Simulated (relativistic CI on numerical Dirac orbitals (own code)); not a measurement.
## Energy levels of Pa

These numbers are calculated, not measured: Dirac-Coulomb-Breit CI, orbitals from a KLI potential per configuration, model QED (radiative potential, 1s self-energy scaled to tabulated hydrogen-like ionisation energies), valence Slater integrals scaled by 0.85, P86 correlation estimate, and configurations built on the next ion tied to the tabulated ionisation energy (semi-empirical) (own radial code, finite nucleus).

Configurations in the expansion (outside the closed core [Rn]): 5f2 6d 7s2, 5f 6d2 7s2, 5f2 6d2 7s, 5f2 7s2 7p, 5f3 7s2, 5f2 6d 7s 7p, 5f2 7s2 7d, 5f2 7s2 8s, 5f2 7s2 8p, 5f2 7s2 8d, 5f2 7s2 9s, 5f2 7s2 7f, 5f2 7s2 8f, 5f 6d3 7s, 6d3 7s2, 5f 6d 7s2 7p, 5f2 6d3, 5f 6d2 7s 7p, 5f2 6d 7p2, 6d 7s2 8s2, 6d2 7s2 6f, 5f2 7s2 6f, 5f 7s2 8s2, 5f 7s2 6f 7p. Levels of other configurations are missing.

```tsv
No.	Configuration	Term	J	E (cm⁻¹)	%	Next component (%)	Landé g
1	5f2(3H) 6d	4K	11/2	0.0	62	17 2I	0.808
2	5f 6d2(3F)‡	4H°	7/2	2057.5	52	25 2G°	0.761
3	5f2(3H) 6d	4I	9/2	2425.9	62	19 2H	0.774
4	5f 6d2(3F)‡	4I°	9/2	2562.2	62	15 2H°	0.777
5	5f2(3F) 6d	4G	5/2	2942.7	63	20 2F	0.655
6	5f2(3H) 6d	4K	13/2	3210.7	70	12 5f2 6d2 7s 4K	0.973
7	5f2(3F) 6d	4H	7/2	3817.6	64	12 2G	0.725
8	5f2(3H) 6d	2H	9/2	3927.7	61	8 4I	0.922
9	5f2(3H) 6d	2I	11/2	4120.8	25	25 2H	0.979
10	5f 6d2(3F)‡	4H°	9/2	4755.0	52	20 2G°	0.984
11	5f2(3F) 6d	4G	7/2	5157.8	66	8 2F	0.969
12	5f 6d2(3F)‡	4I°	11/2	5391.3	68	7 2I°	0.969
13	5f2(3H) 6d	4I	11/2	5515.9	62	12 2H	0.982
14	5f 6d3(4F)<5I°> 7s‡	6I°	7/2	5530.0	84	5 4H°	0.498
15	5f 6d2(3F)‡	4D°	1/2	5787.4	49	28 2P°	0.367
16	5f2(3H) 6d2(3F)<5L> 7s‡	6L	11/2	6294.8	88	7 4K	0.637
17	5f2(3F) 6d	4H	9/2	6422.3	68	8 5f2 6d2 7s 4H	0.992
18	5f 6d2(3F)‡	2F°	7/2	6428.7	25	25 4H°	0.935
19	5f 6d3(4F)<5I°> 7s‡	6I°	9/2	6482.7	66	9 5f 6d2 7s2 2G°	0.885
20	5f 6d2(3P)‡	4G°	5/2	6545.1	51	21 5f 6d3 7s 4G°	0.628
21	5f2(3H) 6d	4K	15/2	6649.4	74	14 5f2 6d2 7s 4K	1.088
22	5f 6d2(3F)‡	4F°	3/2	6881.1	52	14 2D°	0.521
23	5f 6d3(4F)<5G°> 7s‡	6G°	3/2	6945.5	73	14 4F°	0.131
24	5f 6d3(4F)<5I°> 7s‡	6I°	9/2	6955.2	21	17 5f 6d2 7s2 4H°	0.961
25	5f 6d2(3P)‡	4G°	7/2	6964.3	32	27 2G°	0.954
26	5f 6d2(3F)‡	2F°	5/2	7429.0	27	25 4D°	1.053
27	5f 6d2(3F)‡	4H°	11/2	7441.1	44	17 5f 6d3 7s 6I°	1.073
28	5f 6d2(3P)‡	4D°	3/2	7471.3	63	14 5f 6d3 7s 4D°	1.154
29	5f2(3H) 6d	2F	5/2	7565.1	30	20 2D	0.957
30	5f2(3H) 6d2(3F)<5L> 7s‡	6L	13/2	7632.1	78	5 4K	0.885
31	5f2(3H) 7p	4I°	9/2	7649.1	45	24 2H°	0.837
32	5f 6d3(4F)<5G°> 7s‡	6G°	5/2	7668.9	60	12 4F°	0.915
33	5f2(3H) 6d2(3F)<5I> 7s‡	6I	7/2	7770.6	70	14 4H	0.502
34	5f 6d3(4F)<5I°> 7s‡	6I°	11/2	7867.1	68	9 5f 6d2 7s2 4H°	1.031
35	5f2(3F) 6d	4G	9/2	7900.7	59	13 2H	1.098
36	5f2(3H) 6d	4I	13/2	7967.3	63	9 5f2 6d2 7s 6L	1.079
37	5f 6d2(3F)‡	4I°	13/2	8027.0	50	14 2I°	1.109
38	5f 6d2(3P)‡	4F°	5/2	8049.9	25	14 5f 6d3 7s 6H°	0.919
39	5f 6d3(4F)<5H°> 7s‡	6H°	5/2	8269.1	58	9 5f 6d2 7s2 4G°	0.510
40	5f2(3F) 6d	4G	11/2	8429.1	29	28 2I	1.082
41	5f2(3F) 6d	4P	1/2	8460.6	33	31 2P	1.525
42	5f 6d3(4F)<5G°> 7s‡	6G°	7/2	8482.5	50	11 6H°	1.045
43	5f2(1G) 6d	2I	13/2	8533.6	44	19 4H	1.096
44	5f2(3H) 6d	4G	5/2	8704.5	55	13 5f2 6d2 7s 4G	0.624
45	5f 6d2(3F)‡	4G°	5/2	8733.8	47	9 5f2 7s2 7p 4G°	0.724
```

Energies count from the lowest computed level; ° marks odd parity. Percentages are summed over parent terms; the parents shown are those of the largest component, closed shells are left out there, and <> holds an intermediate term. ‡ marks configurations that were not tied to measured data.

The mean weight of the leading LS term, summed over parents, in these 45 levels is 55 %, and that of the leading jj configuration (from the same eigenvectors) 49 %.

Configurations that consist of the next ion and one excited electron were tied to the tabulated ionisation energy; Rydberg ones are usually within 1,000 to 3,000 cm⁻¹ and the lowest ones within about 6,000 (9,000 in d shells), while levels on excited terms of the next ion carry the error of that term, and the other configurations can be misplaced by 10,000 cm⁻¹ or more. Rates follow the energies as ν³ (E1, M1) or ν⁵ (E2), so rates, branching and lifetimes can be off by large factors. The fine structure of a lone outer electron comes out too small, for d and f at times inverted, and misplaced configurations move strength between like terms. 13 of the 30 excited levels that our extract of the measured tables holds in this range could be paired (the sources list more); they are missed by 854 cm⁻¹ on average and 1600 at most, and levels without a partner can miss by more. Some levels of the ground configuration have no partner and can miss by 10 % or more.

LS names give the leading component of a level, which can be under half, so a name can repeat, a term be missing and a line seem to break the LS rules.

Cost: the run behind this took 17 s of wall time on one thread (processor not recorded).
